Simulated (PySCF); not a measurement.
**How methods differ on the ionisation energy of Bh(68+)**

Bh(68+) [Kr] 4d3 (4F) → Bh(69+) [Kr] 4d2 (3F), as a difference of total energies. Computed with PySCF 2.14 in an even-tempered Gaussian basis (17 s from 12 bohr⁻², ratio 2.5; 14 p from 15 bohr⁻², ratio 2.5; 8 d from 15 bohr⁻², ratio 2.5; 4 f from 64 bohr⁻², ratio 2.7; 3 g from 97 bohr⁻², ratio 2.7), with the spin-free X2C one-electron Hamiltonian (Gaussian nucleus). Correlated levels: outer shells: [Ar] 3d10 frozen; virtual orbitals above 40 to 60 times the deepest correlated orbital energy dropped. The calculations carry no spin-orbit coupling.

```csv
method,ionisation energy (eV)
UHF,4913.4
LDA,4914.8
PBE,4915.0
PBE0,4915.1
r2SCAN,4915.7
BHandHLYP,4914.9
PBEsol,4914.7
MP2 (outer shells),4913.2
SCS-MP2 (outer shells),4913.1
```

Spin-orbit coupling is strong in these open shells (close to jj coupling). The scalar numbers leave it out and a first-order estimate fails, so it can dominate the gap to the real levels.

Breit and QED terms and the two-electron picture change are absent.

For comparison: 4980 ± 50 eV (theoretical estimate listed by NIST; NIST Atomic Spectra Database, ionization energies).
